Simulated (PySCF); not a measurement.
C4H4Se2.
SMILES with atom numbers: `[CH2:1]=[C:2]1[Se:3][CH:4]=[CH:5][Se:6]1` (hydrogens: H7, H8 on C1; H9 on C4; H10 on C5)

Geometry (PBE0-D3(BJ)/def2-SVP, Å), atoms numbered from 1 in this order:
```xyz
10
C4H4Se2 angstrom
C      2.2721    0.2875    0.1727
C      0.9434    0.1190    0.2219
Se     0.1111   -1.5645    0.5483
C     -1.6305   -0.8681    0.4452
C     -1.8044    0.4363    0.2030
Se    -0.3023    1.5404   -0.0281
H      2.7126    1.2689   -0.0170
H      2.9569   -0.5504    0.3211
H     -2.4553   -1.5698    0.5887
H     -2.7859    0.9101    0.1281
```

The closed-shell ground state was solved at several levels (PySCF, density fitting, gas phase). Relativistic effects, spin–orbit coupling among them, are left out although an element past zinc is present.

```csv
level,basis functions,HOMO (eV),LUMO (eV),gap (eV),dipole (D)
HF/pcSseg-2,326,-7.48,2.46,9.94,1.02
B3LYP/pcJ-1 (pcSseg-1 on Se),230,-5.30,-0.88,4.42,0.99
PBE0/pcSseg-1,170,-5.54,-0.74,4.80,0.97
```

Problem. Estimate the row for wB97X-D/def2-SVPD, a basis of 194 functions; the other rows only guide the guess.

Solution. HOMO -7.25 eV, LUMO 0.87 eV, gap 8.12 eV, dipole 0.93 D.

Problem. Over all these levels, which gives the widest orbital gap and which the narrowest?

Solution. HF/pcSseg-2 (Hartree–Fock, all exact exchange) has the widest, 9.94 eV, and B3LYP/pcJ-1 (pcSseg-1 on Se) (global hybrid, 20 % exact exchange) the narrowest, 4.42 eV. Functional and basis both differ between the two, so the spread mixes both effects.

Problem. How far do the dipole and the HOMO energy spread over the levels?

Solution. The dipole runs from 0.93 to 1.02 D (mean 0.98 D) and the HOMO from -7.48 to -5.30 eV.

Cost: 4 timed runs behind this (inputs of 10 atoms) needed 20 to 45 s of wall time each, on one thread of Arm Neoverse V2 (where recorded). For example: PBE0/pcSseg-1 NMR shielding, 20 s; TDDFT wB97X-D/def2-SVPD, 40 s; HF/pcSseg-2 NMR shielding, 45 s. The times give a sense of scale, and aren't a controlled comparison. Some hosts were shared with other jobs, which can slow a run.
